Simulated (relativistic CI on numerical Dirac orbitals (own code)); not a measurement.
Am51+: q coefficients

Calculated at this level of theory: Dirac-Coulomb-Breit CI, KLI orbitals optimised for each configuration, derivatives by finite differences, unscaled Slater integrals, QED left out (own radial code, finite nucleus).

CI space (outside the closed core [Ar] 3d10): 4s²4p⁶4d⁸, 4s²4p⁶4d⁷4f, 4s²4p⁵4d⁹, 4s²4p⁴4d¹⁰, 4s²4p⁵4d⁸4f, 4s4p⁶4d⁹, 4s4p⁶4d⁸4f, 4p⁶4d¹⁰. Levels of other configurations are missing.

With x = (α/α₀)² − 1 an excitation energy changes as ω = ω₀ + qx; K = 2q/ω₀ is the relative enhancement. Terms are leading LS components, so labels can repeat.

Lowest level 4s²4p⁶4d⁸ ³F4.

```tsv
Level	ω₀ (cm⁻¹)	q (cm⁻¹)	K
4s²4p⁶4d⁸ ¹D2	40452	559.3	0.0277
4s²4p⁶4d⁸ ¹S0	137541	7552	0.11
4s²4p⁶4d⁸ ³F3	514632	545800	2.12
4s²4p⁶4d⁸ ³P2	558887	547400	1.96
4s²4p⁶4d⁸ ³P1	579544	548200	1.89
4s²4p⁶4d⁸ ¹G4	583384	542700	1.86
4s²4p⁶4d⁸ ³F2	1063831	1.093e+06	2.05
4s²4p⁶4d⁸ ³P0	1177150	1.091e+06	1.85
4s²4p⁶4d⁷4f ³G°4	2364486	18920	0.016
4s²4p⁶4d⁷4f ⁵G°5	2380259	26600	0.0224
4s²4p⁶4d⁷4f ³F°3	2387771	44180	0.037
4s²4p⁶4d⁷4f ³P°2	2394938	24030	0.0201
4s²4p⁶4d⁷4f ³F°2	2405624	28560	0.0237
```

At this charge energies of transitions that change n are usually good to better than 1 %, and those within a shell (Δn = 0) to a few per cent.
